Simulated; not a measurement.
Program: an electronic-structure code.

Input file:

```yaml
crystal:
  periodic: [false, false, false]
  atoms:
    - { symbol: F, position_ang: [-2.893201, 0.009477, 1.572068] }
    - { symbol: C, position_ang: [-1.599953, 0.262433, 1.358549] }
    - { symbol: "N", position_ang: [-0.929699, -0.39764, 0.5441] }
    - { symbol: Si, position_ang: [0.726193, -0.232588, 0.07413] }
    - { symbol: F, position_ang: [1.460716, 0.932733, 0.956336] }
    - { symbol: P, position_ang: [0.731701, 0.449254, -2.077798] }
    - { symbol: H, position_ang: [-1.27607, 1.102341, 1.997926] }
    - { symbol: H, position_ang: [1.419593, -1.50848, 0.370609] }
    - { symbol: H, position_ang: [2.124275, 0.167815, -2.245021] }
    - { symbol: H, position_ang: [0.319645, -0.836545, -2.5479] }
basis:
  gaussian: { orbitals: def2-SVP }
hamiltonian:
  xc: b3lyp
  dispersion: d4
neb:
  order_check: false
  images: 7
  f_tol: 0.05
  max_iterations: 8
  final_atoms:
    - { symbol: F, position_ang: [-2.84557903, -0.07920763, 1.58150645] }
    - { symbol: C, position_ang: [-1.57970988, 0.20514854, 1.26748956] }
    - { symbol: "N", position_ang: [-0.86247758, -0.60112173, 0.64776948] }
    - { symbol: Si, position_ang: [0.77725962, -0.43380531, 0.1198184] }
    - { symbol: F, position_ang: [1.38519753, 0.99174914, 0.6491346] }
    - { symbol: P, position_ang: [0.7689518, -0.55763961, -2.1330506] }
    - { symbol: H, position_ang: [-1.32329579, 1.21325977, 1.63892639] }
    - { symbol: H, position_ang: [1.59210455, -1.51164498, 0.72876256] }
    - { symbol: H, position_ang: [2.07261622, 0.02292289, -2.23614433] }
    - { symbol: H, position_ang: [0.09813257, 0.69913892, -2.26121351] }
  initial_path: idpp
  optimiser: quickmin
```

Run as:

```bash
$ dft run input.yaml --threads 2 --pin off --max-ram 3072MiB --backend cpu --events-out ev --progress --plain --runs-dir out
```

**Question.** What happens when this is run?

**Answer.** The program refused the input.

```
Error: YAML parse error: error: line 36 column 14: unknown variant `quickmin`, expected one of quadratic_models, fire, lbfgs
  --> <input>:36:14
   |
34 |     - { symbol: H, position_ang: [0.09813257, 0.69913892, -2.26121351] }
35 |   initial_path: idpp
36 |   optimiser: quickmin
   |              ^ unknown variant `quickmin`, expected one of quadratic_models, fire, lbfgs
```

Time and hardware: the B3LYP-D4/def2-SVP path search behind this (10 atoms in its input) lasted 0.03 s of wall time on 2 threads of Intel Xeon Platinum 8488C (Sapphire Rapids). The host was shared, so the time is rough. The program was a development build.
